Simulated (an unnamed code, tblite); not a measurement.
Cost and result up the ladder for TiCpCl2(PH3) (C₅H₈Cl₂PTi) (17 atoms). The state is a doublet with charge 0. Geometry: r2SCAN-D4/def2-SVP.

```csv
atom,x (Å),y (Å),z (Å)
Ti1,0.6638,0.0283,0.7427
C2,-1.1882,-0.1151,-0.7839
C3,-1.4603,0.8939,0.1793
C4,-1.4920,0.2758,1.4579
C5,-1.2400,-1.1212,1.2783
C6,-1.0578,-1.3581,-0.1104
H7,-1.1126,0.0371,-1.8622
H8,-1.5736,1.9602,-0.0180
H9,-1.6484,0.7868,2.4090
H10,-1.1695,-1.8715,2.0670
H11,-0.8018,-2.3149,-0.5660
Cl12,2.1702,-1.6499,1.0549
Cl13,1.5226,1.9334,1.6266
P14,1.8160,0.5275,-1.4445
H15,1.8761,-0.4375,-2.4866
H16,3.2050,0.7663,-1.3017
H17,1.4904,1.6587,-2.2422
```

The unnamed code on 4 threads of Arm Neoverse V1 on a shared host; xTB runs through tblite on one thread. Times are rough, summed over both states, and most runs start from the orbitals of an earlier one. PBE0-D4/def2-TZVP serves as the yardstick here, not as an exact answer. The other state is a singlet.

The xTB rows come from tblite. No other spin state of charge 0 was run.

Raw xTB energies of ions are shifted by several eV, and xTB has no spin-polarisation term.

```
            level  functions  vertical IE (eV)  difference from PBE0-D4/def2-TZVP (eV)
         GFN1-xTB         72             12.38                                    5.50
         GFN2-xTB         64             10.99                                    4.11
PBE0-D4/def2-TZVP        359              6.88                                    0.00
 PBE-D4/def2-TZVP        359              6.42                                   -0.46
```

(1) Estimate how long each takes.

Answers

(1) PBE-D4/def2-TZVP 34 s; PBE0-D4/def2-TZVP 1.8 min. On shared hardware such times vary by a factor of up to 3.

Wall-clock times with 17 atoms in the input: PBE-D4/def2-TZVP single point in the unnamed code (2 runs), 11 to 23 s each on 4 threads; PBE0-D4/def2-TZVP single point in the unnamed code (2 runs), 20 to 90 s each on 4 threads. They ran on Arm Neoverse V1. The times give a sense of scale, and aren't a controlled comparison. The machines were shared, so the times are rough. The unnamed code was a development build.
